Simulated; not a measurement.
Reactions of `N#[C][Ga]([F])[F]`.

Isolated molecules relaxed with PBE0-D4/def2-TZVP; ΔE leaves out vibrations. CBS: MP2 limit from def2 TZ/QZ plus the TZ coupled-cluster correction, frozen cores. This one scheme is used for every species. Functionals use def2-TZVPP. B3LYP here is the variant with VWN-RPA as its local correlation; programs differ in this. For Ga outer-core shells are correlated without core-valence functions, which leaves a few kJ/mol of doubt a bond. Scalar relativity is left out up to krypton. Each species was taken in one conformer, which may not be the lowest.

```json
{"reaction": "`N#[C][Ga]([F])[F]` + CH₃OH → `C[O][Ga]([F])[F]` + `C#N`", "CCSD(T)/CBS(def2) (kcal/mol)": "?"}
{"reaction": "`N#[C][Ga]([F])[F]` + `OCO` → `N#COCO` + `[F][GaH][F]`", "CCSD(T)/CBS(def2) (kcal/mol)": "25.9"}
{"reaction": "`N#[C][Ga]([F])[F]` + NH₃ → `N#CN` + `[F][GaH][F]`", "CCSD(T)/CBS(def2) (kcal/mol)": "16.0"}
{"reaction": "`N#[C][Ga]([F])[F]` + `O[SiH3]` → `[F][Ga]([F])[O][SiH3]` + `C#N`", "CCSD(T)/CBS(def2) (kcal/mol)": "-8.8"}
{"reaction": "`N#[C][Ga]([F])[F]` + CH₃NH₂ → `C[NH][Ga]([F])[F]` + `C#N`", "CCSD(T)/CBS(def2) (kcal/mol)": "-4.9"}
```

Problem. Fill in the missing values. (An estimate is asked.)

Solution. The calculation gave: `N#[C][Ga]([F])[F]` + CH₃OH → `C[O][Ga]([F])[F]` + `C#N`: -4.9 kcal/mol.

Largest T1 diagnostic: 0.015, for `N#[C][Ga]([F])[F]`.

Wall-clock times of runs on species here (3 to 9 atoms): PBE0-D4/def2-TZVPP single point (13 runs), 0.3 to 7 s each on 2 to 4 threads; PBE0-D4/def2-TZVP vibrational analysis (12 runs), 3.6 s to 5.2 min each on 2 to 4 threads, plus one NVIDIA H100 GPU for one of the runs. They ran on various AMD EPYC and Arm Neoverse processors (where recorded). Some hosts and some GPUs were shared with other jobs. The program was a development build.
